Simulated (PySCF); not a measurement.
Computed with PySCF 2.14.0 with TPSSh-D3(BJ)/def2-TZVP. All species are isolated molecules in the gas phase. One relaxed conformer stands for a flexible species; it need not be the lowest. Excitations are Tamm–Dancoff values on a coarser integration grid. The basis has no diffuse functions, so Rydberg states are missing or too high.

Reference species (SMILES): `[H]/[O+]=C\B(O)O` (charge +1, multiplicity 1).

- brightest of the four lowest singlets (TDA): 5.76 eV
- HOMO–LUMO gap: 4.24 eV
- S1 excitation (TDA): 3.69 eV
- S1 oscillator strength: 0.001

Changed species: `[H]/[O+]=[CH]\[GeH3]` (X = germyl, proton added; the reference has X = borono, proton added).

Q: Give the shifts of the brightest of the four lowest singlets (TDA), HOMO–LUMO gap, S1 excitation (TDA) and S1 oscillator strength.

A: the brightest of the four lowest singlets (TDA) falls by 0.41 eV, to 5.35 eV; the HOMO–LUMO gap rises by 1.03 eV, to 5.27 eV; the S1 excitation (TDA) rises by 0.89 eV, to 4.58 eV; the S1 oscillator strength hardly moves.
